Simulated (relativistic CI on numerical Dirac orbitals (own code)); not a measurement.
Radial Dirac CI calculation of Db+.

Command:

```sh
python run_levels.py task.json out
```

Input:

```
atom Db  Z=105  charge=1  electrons=104
nucleus A=268  rms_radius_fm=5.9599
hamiltonian dirac-coulomb  breit=on  qed=on  c_scale=1
orbitals kli  potential=per-configuration
slater_scale 1
correlation none
mixing on
grid step=0.0125 r_max=161.8
scf mixing=0.4 start=green max_iterations=150 tolerance=2e-08 node_fill=0
configurations
  [Rn] 5f14 6d2 7s2
  [Rn] 5f14 6d3 7s
end
```

Output:

```
SCF 1: [Rn] 5f14 6d2 7s2
 iter      energy (Ha)   residual   last orbital (Ha)
    1    -39651.638046   2.76e+00     -0.99343
    2    -39693.221861   1.18e+00     -0.61331
    3    -39696.903537   5.27e-01     -0.61212
    4    -39697.787398   1.54e-01     -0.64249
    5    -39697.853335   2.33e-02     -0.64593
    6    -39697.857214   3.63e-03     -0.64898
    7    -39697.857456   8.24e-04     -0.64990
    8    -39697.857667   8.27e-04     -0.65026
    9    -39697.857635   6.02e-05     -0.65024
   10    -39697.857632   6.56e-06     -0.65025
   11    -39697.857630   1.12e-06     -0.65025
   12    -39697.857630   1.26e-08     -0.65025
SCF 2: [Rn] 5f14 6d3 7s
 iter      energy (Ha)   residual   last orbital (Ha)
    1    -39650.612106   2.77e+00     -0.99343
    2    -39693.169781   1.18e+00     -0.60111
    3    -39696.822067   5.26e-01     -0.58575
    4    -39697.746817   9.64e-02     -0.61366
    5    -39697.771714   2.52e-02     -0.60813
    6    -39697.775815   2.94e-03     -0.61068
    7    -39697.776161   6.20e-04     -0.61164
    8    -39697.776361   9.50e-04     -0.61183
    9    -39697.776326   4.19e-05     -0.61172
   10    -39697.776327   2.05e-05     -0.61173
   11    -39697.776324   2.82e-06     -0.61172
   12    -39697.776324   8.80e-08     -0.61172
   13    -39697.776324   6.78e-09     -0.61172
orbital energies (Ha): 5f5/2 -1.4161  5f7/2 -1.2950  6s -3.5463  6p1/2 -2.4953  6p3/2 -1.6523  6d3/2 -0.5762  6d5/2 -0.5276  7s -0.6503
configuration averages (Ha): Dirac-Coulomb, Breit, QED
  6d2 7s2                     -39697.857630   61.759121   44.448723
  6d3 7s                      -39697.776324   61.758256   44.447299
levels: no., configuration, term, J, E (cm-1), weight
   1 6d2 7s2                3F   2                0.0  0.81
   2 6d2 7s2                3P   0             5283.2  0.70
   3 6d3 7s                 5F   1             5501.6  0.90
   4 6d2 7s2                3F   3             5782.5  0.94
   5 6d3 7s                 5F   2             6710.4  0.45
   6 6d2 7s2                3P   1             7091.9  0.64
   7 6d3 7s                 5F   2             7469.6  0.51
   8 6d3 7s                 5F   3             9318.4  0.96
   9 6d2 7s2                3F   4            10297.4  0.77
  10 6d3 7s                 5F   4            11946.8  0.91
  11 6d3 7s                 5F   5            14561.3  0.90
  12 6d2 7s2                1D   2            14855.4  0.53
  13 6d2 7s2                1G   4            17138.4  0.67
  14 6d3 7s                 5P   1            18023.0  0.95
lowest total energy -39591.715784 Ha
end: converged
```

Against the reference input this run has: node fill of the KLI weights 0. The reference run ends at -39591.741753 Ha with Breit and QED terms.

With so few configurations and no correlation, terms lie too far apart (by 10 to 50 % or more near neutrality), their order can be wrong, and levels of other configurations are missing. Terms and fine structure of an open d or f shell near neutrality can be off by tens of per cent either way.

Run time about 0.57 s of CPU on one thread of Neoverse-N1 (shared host).
